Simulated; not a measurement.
The numbers below are computed, except where a source is named.
The astatine ion At2+, 83 electrons, occupied as [Hg] 6p3. Level of theory: Dirac Kohn-Sham, PBEsol, spin-unpolarised, spherical densities, finite nucleus; open shells fill j = l - 1/2 first; Fermi nuclear charge, rms radius 5.5391 fm (a radial shooting solver on a logarithmic mesh with Libxc functionals).

Unscreened Slater integrals over Kohn-Sham orbitals (hartree). Large and small components are both included.

integral            value
F0(6p3/2,6p3/2)   0.36993
F2(6p3/2,6p3/2)   0.20266
F0(6p3/2,6p1/2)   0.38861
G2(6p3/2,6p1/2)   0.20520
F0(6p3/2,6s1/2)   0.41014
G1(6p3/2,6s1/2)   0.24476
F0(6p3/2,5d5/2)   0.45390
F2(6p3/2,5d5/2)   0.14402
G1(6p3/2,5d5/2)  0.048735
G3(6p3/2,5d5/2)  0.043843
F0(6p1/2,6p1/2)   0.41185
F0(6p1/2,6s1/2)   0.43940
G1(6p1/2,6s1/2)   0.29702
F0(6p1/2,5d5/2)   0.49830
G3(6p1/2,5d5/2)  0.065402
F0(6s1/2,6s1/2)   0.47536
F0(6s1/2,5d5/2)   0.55981
G2(6s1/2,5d5/2)   0.11393
F0(5d5/2,5d5/2)   0.79332
F2(5d5/2,5d5/2)   0.41763
F4(5d5/2,5d5/2)   0.28097

Time and hardware: the run behind this took 0.26 s (wall time) on one thread (processor not recorded).
